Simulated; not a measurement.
Reactions of C$_{5}$H$_{11}$Cl, SMILES `CC(C)C(C)Cl`.

Gas-phase electronic energies from the program, PBE0-D4/def2-TZVP geometries. CCSD(T)/CBS adds triple-zeta CCSD(T) − MP2 to the extrapolated MP2 energy (def2 sets, frozen cores). This one scheme is used for every species. Functionals use def2-TZVPP. For Ga, Ge outer-core shells are correlated without core-valence functions, which leaves a few kJ/mol of doubt a bond. Scalar relativity is left out up to krypton. Each species was taken in one conformer, which may not be the lowest.

```csv
reaction,CCSD(T)/CBS(def2) (kJ/mol)
`CC(C)C(C)Cl` + `CBN` → `CBNC` + `CCC(C)Cl`,34
`CC(C)C(C)Cl` + HCl → `CC(Cl)Cl` + propane,?
`CC(C)C(C)Cl` + `CC(C)(C)C` → `CC(C)CC(C)(C)C` + `CCCl`,25
`CC(C)C(C)Cl` + `[OH][GaH][OH]` → `C[O][GaH][OH]` + `CC(C)CCl`,71
`CC(C)C(C)Cl` + `N=C(O)Cl` → `COC(=N)Cl` + `CCC(C)Cl`,63
`CC(C)C(C)Cl` + `C[SiH](N)N` → `C[Si](C)(N)N` + `CCC(C)Cl`,-44
`CC(C)C(C)Cl` + `[NH2][GaH][OH]` → `[CH3][Ga]([NH2])[OH]` + `CCC(C)Cl`,?
`CC(C)C(C)Cl` + `[OH][Ge][OH]` → `CC(C)[O][Ge][OH]` + `CCCl`,?
`CC(C)C(C)Cl` + `N[SiH2]N` → `C[SiH](N)N` + `CC(C)CCl`,-38
```

Question: Fill in the missing values. (An estimate is asked.)

Answer: the program gave: `CC(C)C(C)Cl` + HCl → `CC(Cl)Cl` + propane: +41.3 kJ/mol; `CC(C)C(C)Cl` + `[NH2][GaH][OH]` → `[CH3][Ga]([NH2])[OH]` + `CCC(C)Cl`: -38.3 kJ/mol; `CC(C)C(C)Cl` + `[OH][Ge][OH]` → `CC(C)[O][Ge][OH]` + `CCCl`: +38.9 kJ/mol.

Largest T1 diagnostic: 0.015, for `[OH][GaH][OH]`.

Wall-clock times of runs on species here (2 to 26 atoms): PBE0-D4/def2-TZVPP single point (22 runs), 0.2 to 15 s each on 2 to 6 threads, plus one NVIDIA H100 GPU for 4 of the runs; PBE0-D4/def2-TZVP vibrational analysis (18 runs), 1.5 s to 5 min each on 2 to 4 threads, plus one NVIDIA H100 GPU for one of the runs. They ran on various AMD EPYC, Arm Neoverse and Intel Xeon processors (where recorded). Some hosts and some GPUs were shared, and the program was a development build.
